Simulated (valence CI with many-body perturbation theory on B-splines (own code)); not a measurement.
E1 line list for Rn72+

Calculated by valence CI with perturbative core correlation (CI+MBPT): four valence electrons over a frozen Dirac-Fock core [Ne], a basis of 11 s, 11 p, 10 d, 8 f, 5 g, 2 h functions for each j, with the one-electron correlation potential Σ1 (screened to all orders), the two-electron term Σ2, the three-electron term Σ3, Breit, model QED; selected single and double excitations, second order for the rest, scaled by the run's own slope (own B-spline code, finite nucleus).

The last digits are not significant, and no measured levels were compared; by estimate large intervals hold to a few tenths of a per cent, small ones and those within an open d or f shell to about a per cent. Among the levels kept, up to 590 cm⁻¹ of a level comes from second order outside the variational space, and about a tenth of that is noise between levels of different J, which matters for small intervals.

Lines 51 to 100 of 548 in falling wavelength, among levels below 226.43 Ry, chosen from the strongest by gf and those to the six lowest levels. Wavelengths and rates use the calculated energies. Electric multipoles are in the length gauge, E1 and E2 with the static RPA response of the core. Weak lines are less certain than strong ones. Lines between different terms over intervals too small for the method are left out, as are lines whose strength nearly cancels. The highest levels of a list are the least certain.

Levels are named by their leading jj configuration (3d3/2^4 stands for four electrons in 3d with j = 3/2), which in mixed levels can hold well under half, so a name can repeat and another be missing. Letters in brackets count levels of one name in rising energy.

```tsv
λ vac (Å)	Upper	Lower	A (s⁻¹)	S (a.u.)
50.51	(3p1/2^2 3d5/2^2) J=2	(3s 3p1/2 3d5/2^2) J=3 [a]	1.10e+11	3.49e-02
50.48	(3s 3p1/2 3p3/2 3d5/2) J=3 [c]	(3s^2 3p3/2 3d5/2) J=4	4.93e+10	2.19e-02
50.04	(3p1/2^2 3d3/2 3d5/2) J=4	(3s 3p1/2 3d3/2 3d5/2) J=4 [b]	4.11e+10	2.29e-02
49.96	(3s 3p1/2^2 3p3/2) J=1	(3s^2 3p1/2 3p3/2) J=1	2.38e+10	4.39e-03
49.78	(3s 3p1/2 3p3/2 3d5/2) J=4 [c]	(3s^2 3p3/2 3d5/2) J=4	2.89e+10	1.58e-02
49.74	(3p1/2^2 3d5/2^2) J=4	(3s 3p1/2 3d5/2^2) J=5	1.03e+11	5.64e-02
49.66	(3s 3p1/2 3p3/2 3d3/2) J=2 [d]	(3s^2 3p3/2 3d3/2) J=3	4.96e+10	1.50e-02
49.53	(3s 3p1/2^2 3d3/2) J=2	(3s 3p1/2^2 3p3/2) J=1	1.34e+10	4.02e-03
49.40	(3p1/2^2 3d3/2 3d5/2) J=4	(3s 3p1/2 3d3/2 3d5/2) J=5	1.06e+11	5.67e-02
49.16	(3p1/2 3p3/2^2 3d3/2) J=2 [b]	(3s 3p3/2^2 3d3/2) J=3 [a]	5.95e+10	1.74e-02
49.14	(3p1/2^2 3p3/2 3d3/2) J=2	(3s 3p1/2 3p3/2 3d3/2) J=3 [a]	5.32e+10	1.56e-02
48.91	(3p1/2 3p3/2^2 3d3/2) J=3 [b]	(3s 3p3/2^2 3d3/2) J=4	8.84e+10	3.57e-02
48.89	(3p1/2^2 3p3/2 3d5/2) J=4	(3s 3p1/2 3p3/2 3d5/2) J=5	8.63e+10	4.48e-02
48.88	(3p1/2^2 3d3/2 3d5/2) J=3	(3s 3p1/2 3d3/2 3d5/2) J=2 [a]	3.49e+10	1.41e-02
48.69	(3s 3p1/2 3d3/2 3d5/2) J=2 [a]	(3s 3p1/2 3p3/2 3d5/2) J=3 [b]	5.33e+10	1.52e-02
48.66	(3p1/2^2 3d3/2^2) J=2	(3s 3p1/2 3d3/2^2) J=2 [a]	6.68e+10	1.90e-02
48.59	(3s 3p1/2 3d3/2 3d5/2) J=5	(3s 3p1/2 3p3/2 3d5/2) J=4 [c]	1.72e+10	1.07e-02
48.54	(3s^2 3p1/2 3d3/2) J=2	(3s^2 3p1/2 3p3/2) J=2	1.60e+10	4.52e-03
48.48	(3p1/2^2 3d3/2 3d5/2) J=3	(3s 3p1/2 3d3/2 3d5/2) J=4 [a]	9.58e+10	3.77e-02
48.45	(3p1/2^2 3p3/2^2) J=2	(3s 3p1/2 3p3/2^2) J=3	1.04e+11	2.91e-02
48.40	(3p1/2^2 3p3/2 3d3/2) J=3	(3s 3p1/2 3p3/2 3d3/2) J=4	1.13e+11	4.43e-02
48.21	(3p1/2^2 3d3/2^2) J=2	(3p1/2^2 3p3/2 3d3/2) J=3	7.45e+10	2.06e-02
47.99	(3p1/2^2 3d3/2 3d5/2) J=2	(3p1/2^2 3p3/2 3d5/2) J=3	6.98e+10	1.91e-02
47.83	(3p1/2^2 3p3/2 3d5/2) J=3	(3s 3p1/2 3p3/2 3d5/2) J=4 [b]	5.33e+10	2.01e-02
46.58	(3p1/2^2 3p3/2 3d3/2) J=1	(3p1/2^2 3p3/2^2) J=2	1.10e+11	1.64e-02
46.56	(3s^2 3p1/2 3d3/2) J=2	(3s^2 3p1/2 3p3/2) J=1	2.80e+08	6.98e-05
46.18	(3p1/2^2 3d5/2^2) J=4	(3s 3p1/2 3d5/2^2) J=4 [a]	2.29e+10	1.00e-02
45.62	(3s 3p1/2^2 3d3/2) J=1	(3s 3p1/2^2 3p3/2) J=2	8.80e+09	1.24e-03
45.10	(3s 3p1/2 3d3/2 3d5/2) J=4 [b]	(3s 3p1/2 3p3/2 3d5/2) J=4 [b]	2.96e+10	1.21e-02
44.12	(3s 3p1/2^2 3d3/2) J=2	(3s 3p1/2^2 3p3/2) J=2	1.57e+10	3.34e-03
44.06	(3p1/2^2 3p3/2 3d5/2) J=4	(3s 3p1/2 3p3/2 3d5/2) J=4 [a]	4.87e+10	1.85e-02
41.95	(3p1/2^2 3d3/2 3d5/2) J=4	(3p1/2^2 3p3/2 3d5/2) J=4	3.76e+10	1.23e-02
41.58	(3s 3p1/2 3d3/2 3d5/2) J=5	(3s 3p1/2 3p3/2 3d5/2) J=5	2.52e+10	9.84e-03
39.63	(3s^2 3p1/2 3d3/2) J=1	(3s^2 3p1/2 3p3/2) J=2	1.13e+10	1.04e-03
38.31	(3s^2 3p1/2 3d3/2) J=1	(3s^2 3p1/2 3p3/2) J=1	2.92e+09	2.43e-04
32.90	(3s 3p1/2 3d5/2^2) J=4 [b]	(3s^2 3d3/2 3d5/2) J=3	5.07e+10	8.02e-03
32.10	(3s 3p1/2 3d3/2 3d5/2) J=3 [d]	(3s^2 3d3/2^2) J=2	7.97e+10	9.11e-03
30.65	(3s 3p1/2^2 3d5/2) J=3	(3s^2 3p1/2 3d3/2) J=2	2.82e+09	2.80e-04
30.33	(3s 3p1/2 3d5/2^2) J=4 [a]	(3s 3p1/2 3p3/2 3d5/2) J=3 [c]	6.18e+10	7.65e-03
29.75	(3s 3p1/2 3d5/2^2) J=3 [b]	(3s 3p1/2 3p3/2 3d5/2) J=2 [d]	3.93e+11	3.58e-02
29.51	(3s 3p1/2 3d3/2 3d5/2) J=3 [b]	(3s 3p1/2 3p3/2 3d3/2) J=3 [c]	1.12e+11	9.94e-03
29.42	(3s 3p1/2 3d5/2^2) J=3 [a]	(3s 3p1/2 3p3/2 3d5/2) J=2 [c]	1.34e+11	1.18e-02
29.38	(3s 3p1/2 3d5/2^2) J=2 [b]	(3s 3p1/2 3p3/2 3d5/2) J=2 [d]	1.13e+11	7.05e-03
29.26	(3s 3p1/2 3d5/2^2) J=1 [a]	(3s 3p1/2 3p3/2 3d5/2) J=2 [d]	1.66e+11	6.14e-03
29.21	(3s 3p1/2 3d5/2^2) J=4 [b]	(3s 3p1/2 3p3/2 3d5/2) J=3 [d]	5.22e+11	5.78e-02
29.20	(3s 3p1/2 3d5/2^2) J=5	(3s 3p1/2 3p3/2 3d5/2) J=4 [c]	2.50e+11	3.38e-02
29.19	(3s 3p1/2 3d3/2 3d5/2) J=4 [b]	(3s 3p1/2 3p3/2 3d3/2) J=3 [c]	2.72e+11	3.00e-02
29.10	(3s 3p1/2 3p3/2 3d5/2) J=2 [b]	(3s 3p1/2 3p3/2^2) J=2 [b]	1.59e+11	9.67e-03
29.07	(3s 3p1/2 3d5/2^2) J=4 [a]	(3s 3p1/2 3p3/2 3d5/2) J=3 [b]	1.20e+11	1.31e-02
29.01	(3s 3p1/2 3d3/2 3d5/2) J=2 [b]	(3s 3p1/2 3p3/2 3d3/2) J=1 [c]	1.30e+11	7.86e-03
```

Time and hardware: a run of the calculation behind this took 90 s (wall time) on one thread of Arm Neoverse V2. The host was shared with other jobs.
